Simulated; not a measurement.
The program was given this input:
Input:
```yaml
crystal:
  periodic: [false, false, false]
  atoms:
    - {symbol: Si, position_ang: [0.00085030, 0.00527408, 0.92381323]}
    - {symbol: Cl, position_ang: [1.01602194, 1.21319412, -0.38826774]}
    - {symbol: Cl, position_ang: [-1.01672219, -1.21753748, -0.37251962]}
basis:
  gaussian:
    orbitals: 6-31G*
magnetization: {spin_polarized: false}
correlation: {method: ccsd}
```

What does this run give for the coupled-cluster correlation energy (without the perturbative part), total energy, number of basis functions, T1 diagnostic, MP2 correlation energy?


```
Item                                                                        Value
------------------------------------------------------------------  -------------
coupled-cluster correlation energy (without the perturbative part)     -0.3621 Eh
total energy                                                        -1208.3051 Eh
number of basis functions                                                      57
T1 diagnostic                                                               0.014
MP2 correlation energy                                                 -0.3273 Eh
```
